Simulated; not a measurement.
Values are calculated unless marked as measured or tabulated.
Ionisation ladder of einsteinium, from Es88+ to Es98+. Each ion is in the ground configuration listed by NIST, and IE = E(next ion) - E(this ion), with E = 0 for the bare nucleus. Code: a radial shooting solver on a logarithmic mesh with Libxc functionals. Model: non-relativistic Kohn-Sham, LDA (Slater exchange, Perdew-Wang correlation), spin-unpolarised, spherical densities, point nucleus; relativity is left out, which matters for an element this heavy.

\begin{tabular}{lrrrrrrr}
species & configuration & IE, Delta-SCF (eV) & -e(HOMO) (eV) & HOMO & IE, NIST (eV) & kind & error (eV) \\ \hline
Es88+ & [Ne] 3s1 & 12554.7 & 12482.9 & 3s & 14700 & theory & -2145.3 \\
Es89+ & [Ne] & 29044 & 28821 & 2p & 29700 & theory & -656.0 \\
Es90+ & [He] 2s2 2p5 & 29490 & 29267 & 2p & 30100 & theory & -610.2 \\
Es91+ & [He] 2s2 2p4 & 29936 & 29713 & 2p & 30700 & theory & -763.5 \\
Es92+ & [He] 2s2 2p3 & 30383 & 30160 & 2p & 31100 & theory & -716.6 \\
Es93+ & [He] 2s2 2p2 & 30830 & 30607 & 2p & 37400 & theory & -6570.3 \\
Es94+ & [He] 2s2 2p1 & 31273 & 31052 & 2p & 38100 & theory & -6826.8 \\
Es95+ & [He] 2s2 & 31890 & 31711 & 2s & 38900 & theory & -7009.6 \\
Es96+ & [He] 2s1 & 32230 & 32067 & 2s & 39451 & theory & -7221.4 \\
Es97+ & [He] & 131704 & 130958 & 1s & 154344 & theory & -22640.4 \\
Es98+ & 1s1 & 133085 & 132435 & 1s & 156927 & theory & -23841.8 \\
\end{tabular}

Reference values: NIST Atomic Spectra Database (exp. = measured, semi-emp. = semi-empirical, theory = theoretical value adopted there). Errors are taken from the NIST values before rounding. The ionisation energy per charge of the ion left behind rises most, in proportion, at Es97+ ([He]), from 332.27 to 1343.9 eV. Relativity is left out here, which matters for elements this heavy. Spin polarisation and multiplet splitting are left out, so open shells lie too high by an amount that depends on their filling.

Beside tabulated values, note that spin-unpolarised runs miss the spin-polarisation part of the exchange energy of open shells.

Cost: 11 timed runs behind this took 0.01 to 0.04 s of wall time each (median 0.03 s), on one thread (processor not recorded).
